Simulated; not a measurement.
Task: Numerical settings for neutral livermorium, [Rn] 5f14 6d10 7s2 7p4. All-electron calculation, Dirac Kohn-Sham, PBE, spin-unpolarised, spherical densities, finite nucleus; open shells fill j = l - 1/2 first; Fermi nuclear charge, rms radius 6.12 fm (estimated from 0.836 A^(1/3) + 0.57 fm). Program: a radial shooting solver on a logarithmic mesh with Libxc functionals. The defaults (mesh step 0.008 in ln r, mesh end at 40 bohr or more with all orbitals vanishing there, Anderson mixing 0.5 over 9 steps, residual threshold near 1e-9 with the energy settled to 1e-9 hartree or 1e-11 of itself, here a cap of 71 iterations) give E = -52239.408 hartree and 7p3/2 at -3.583 eV in 14 iterations. Times are rough (one thread of a shared host). One setting is changed at a time: mesh step in ln r 0.08; mesh step in ln r 0.05; mesh step in ln r 0.12; mesh end (bohr) 5; mesh end (bohr) 2; residual threshold 1e-16; residual threshold 1e-05; mixing 1; linear mixing, mixing 0.05; linear mixing, mixing 0.5; mixing history 3; iteration cap 5. Which runs fail to converge, and which converge to a wrong energy?

Result: Not converged within the cap: mesh step in ln r 0.08; mesh step in ln r 0.12; residual threshold 1e-16; linear mixing, mixing 0.05; iteration cap 5. Settled on a wrong energy, with an occupied level pushed above zero by the early mesh end: mesh end (bohr) 5 (+0.19 hartree); mesh end (bohr) 2 (+29.6 hartree). Apart from these: settings that end as converged yet miss the energy by more than 1 mhartree: mesh step in ln r 0.05 (+0.00147 hartree).

Run times: 13 timed runs behind this (7 unconverged or failed) lasted 0.01 to 2.9 s of wall time each (median 0.17 s), on one thread of Arm Neoverse V2. The machines were shared with other jobs, which can slow a run.
